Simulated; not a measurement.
## Molecular dynamics of AlBH₈Si₂

Input:

```yaml
crystal:
  periodic: [false, false, false]
  atoms:
    - { symbol: Al, position_ang: [-1.562781, 1.478246, -0.372268] }
    - { symbol: B, position_ang: [-0.073988, 0.155331, 0.061027] }
    - { symbol: Si, position_ang: [-0.099561, -0.980909, 1.70135] }
    - { symbol: Si, position_ang: [1.278212, -0.149183, -1.426264] }
    - { symbol: H, position_ang: [-2.792196, 0.869186, -1.0222] }
    - { symbol: H, position_ang: [-1.542737, 2.90157, 0.072537] }
    - { symbol: H, position_ang: [0.822486, -2.042615, 1.294295] }
    - { symbol: H, position_ang: [-1.382705, -1.675903, 1.695531] }
    - { symbol: H, position_ang: [0.126686, -0.279419, 2.955629] }
    - { symbol: H, position_ang: [1.749219, 1.177429, -1.800864] }
    - { symbol: H, position_ang: [0.754854, -1.040568, -2.449998] }
    - { symbol: H, position_ang: [2.536978, -0.731311, -0.984856] }
magnetization:
  spin_polarized: true
basis:
  gaussian: { orbitals: STO-3G }
hamiltonian:
  xc: pbe0
  dispersion: d4
md:
  timestep: 0.5
  n_steps: 237
  ensemble: nvt_nose_hoover
  temperature: 3000.0
  initial_velocities: maxwell_boltzmann
  seed: 84065
  nose_hoover: { tau: 3.0, chain_length: 1 }
```

Command:

```bash
$ dft run input.yaml --threads 1 --pin off --max-ram 2048MiB --backend cpu --events-out ev --progress --plain --runs-dir out
```

It goes on from the last frame of an earlier run, with new velocities.

Output, in part (step lines, the closing report, with atoms numbered from 0):

```
md step     0: t =     0.00 fs  T =  3000.0 K  F+E_penalty+E_count = -22875.81514632 eV  E_kin = 3.877800 eV  conserved = -22871.93734635 eV  (23 SCF iters)
[... lines left out ...]
Total energy: -22873.52415817 eV, -840.5865085811 hartree
Atom 0 at    -1.743043     1.135865    -0.104326 Å, force    -1.313584    -1.566101     1.477430 eV/Å
Atom 1 at     0.980785     0.288947     0.761256 Å, force     4.502516     5.598845    -3.804695 eV/Å
Atom 2 at    -0.355166    -0.722722     1.206838 Å, force    -3.766473    -0.822573     0.065071 eV/Å
Atom 3 at     1.325150    -0.181438    -1.405559 Å, force     3.792098    -1.336736     5.211998 eV/Å
Atom 4 at    -2.333996     2.297306     0.762579 Å, force     1.071470    -0.594522    -0.686163 eV/Å
Atom 5 at    -2.808274     0.740580    -1.230402 Å, force     1.762511     0.231573     0.812635 eV/Å
Atom 6 at    -0.481564    -2.001700     0.448337 Å, force    -0.277854     0.857058     0.992090 eV/Å
Atom 7 at    -0.716392    -0.633821     2.608066 Å, force    -0.522867    -0.693020    -0.114269 eV/Å
Atom 8 at     1.504455     1.441974     1.318189 Å, force    -1.638639    -3.547123    -1.630382 eV/Å
Atom 9 at     0.712827     0.483995    -2.394476 Å, force    -1.996562     1.744585    -2.261354 eV/Å
Atom 10 at     0.936258    -1.580954    -1.405789 Å, force    -0.004710     0.236947    -0.622577 eV/Å
Atom 11 at     2.786714    -0.132225    -1.826685 Å, force    -1.607904    -0.108933     0.560217 eV/Å
Dipole moment:    -0.327617     0.083995    -0.020712 e Å
```

The steps, from the saved trajectory:

| time (fs) | T (K) | potential energy less start (eV) | conserved less start (meV/atom) |
| --- | --- | --- | --- |
| 0.0 | 3000 | 0.000 | 0.00 |
| 3.5 | 2163 | 1.566 | 1.61 |
| 7.0 | 3744 | 1.895 | 1.26 |
| 10.5 | 2778 | 4.200 | 2.57 |
| 14.0 | 3508 | 3.902 | 1.31 |
| 17.5 | 2875 | 4.571 | 2.62 |
| 21.0 | 3821 | 1.815 | 0.98 |
| 24.5 | 1697 | 2.156 | 1.14 |
| 28.0 | 1726 | 2.781 | 1.39 |
| 31.5 | 5626 | 2.384 | 1.21 |
| 35.0 | 2793 | 3.944 | 2.27 |
| 38.5 | 1677 | 3.697 | 1.96 |
| 42.0 | 3614 | 2.087 | 1.53 |
| 45.5 | 3517 | 1.670 | 1.11 |
| 49.0 | 1634 | 2.969 | 1.90 |
| 52.5 | 3185 | 2.764 | 1.89 |
| 56.0 | 5303 | 1.174 | 1.22 |
| 59.5 | 1484 | 1.786 | 1.67 |
| 63.0 | 1554 | 1.602 | 1.34 |
| 66.5 | 4496 | 1.535 | 1.28 |
| 70.0 | 3291 | 4.146 | 2.89 |
| 73.5 | 2711 | 3.587 | 2.25 |
| 77.0 | 2862 | 2.674 | 2.45 |
| 80.5 | 3033 | 1.511 | 0.95 |
| 84.0 | 1759 | 3.007 | 2.23 |
| 87.5 | 4602 | 1.936 | 0.11 |
| 91.0 | 3493 | 2.719 | 1.02 |
| 94.5 | 1968 | 3.454 | 2.04 |
| 98.0 | 3782 | 2.148 | 1.20 |
| 101.5 | 2970 | 3.138 | 1.55 |
| 105.0 | 2055 | 4.037 | 2.23 |
| 108.5 | 3773 | 3.555 | 2.29 |
| 112.0 | 3843 | 2.400 | 1.12 |
| 115.5 | 1992 | 1.852 | 0.36 |

All steps were run. The conserved energy stayed within 4.3 meV per atom of its start (net change 1.2 meV per atom), so there is no drift, though single steps change it by up to 26 meV in the whole system, a sign of fast motions only just resolved. A run of 0.12 ps of so small a system gives no equilibrium averages. The orbitals stay closed-shell, which can raise the energy where a bond breaks towards radicals; this wasn't checked here. Limits of this set-up: minimal basis.

Parted: Al1–B2 2.04 → 2.98 Å, Si3–H9 1.45 → 2.86 Å. Joined: Al1–Si3 3.53 → 2.66 Å, B2–H9 2.93 → 1.38 Å. Pairs count as bonded within 1.25 times the sum of covalent radii (0.12 Å more for H–H).

Last frame:

```xyz
12
Properties=species:S:1:pos:R:3
Al -1.743 1.136 -0.104
B 0.981 0.289 0.761
Si -0.355 -0.723 1.207
Si 1.325 -0.181 -1.406
H -2.334 2.297 0.763
H -2.808 0.741 -1.230
H -0.482 -2.002 0.448
H -0.716 -0.634 2.608
H 1.504 1.442 1.318
H 0.713 0.484 -2.394
H 0.936 -1.581 -1.406
H 2.787 -0.132 -1.827
```

The run took 12 min on 1 thread of Intel(R) Xeon(R) Platinum 8488C (Sapphire Rapids), with other jobs on the host, peak memory 0.22 GiB.
